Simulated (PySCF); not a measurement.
H$_{3}$ClMgSi (SMILES [SiH3][Mg][Cl]), singlet, geometry from GFN2-xTB (such geometries of metal compounds can be far from the true shape).

PySCF was given this input:
```python
from pyscf import gto, scf, dft, solvent

mol = gto.Mole()
mol.atom = '''
    Mg    0.516596    0.057681   -0.510039
    Cl   -0.762043    1.761755   -0.902807
    Si    0.409492   -1.731941    1.188687
    H     0.398677   -3.120753    0.686264
    H    -0.858628   -1.565272    1.935819
    H     1.482640   -1.708810    2.204476
'''
mol.basis = 'cc-pvdz'
mol.charge = 0
mol.spin = 0
mol.verbose = 4
mol.build()

mf = dft.RKS(mol)
mf.xc = 'pbe0'
mf = mf.PCM()
mf.with_solvent.method = 'IEF-PCM'
mf.with_solvent.eps = 78.3553
mf.kernel()
```

Estimate the nuclear repulsion energy that PBE0/cc-pVDZ, IEF-PCM(water) in PySCF returns for this input.

142.4685 Eh

Predict the HOMO-LUMO gap from PBE0/cc-pVDZ, IEF-PCM(water).

6.19 eV

What Mulliken (on the basis functions themselves) charges in atom order does PBE0/cc-pVDZ, IEF-PCM(water) give?

Mg1 0.72, Cl2 -0.45, Si3 -0.09, H4 -0.06, H5 -0.06, H6 -0.06

What number of basis functions does PBE0/cc-pVDZ, IEF-PCM(water) give?

69
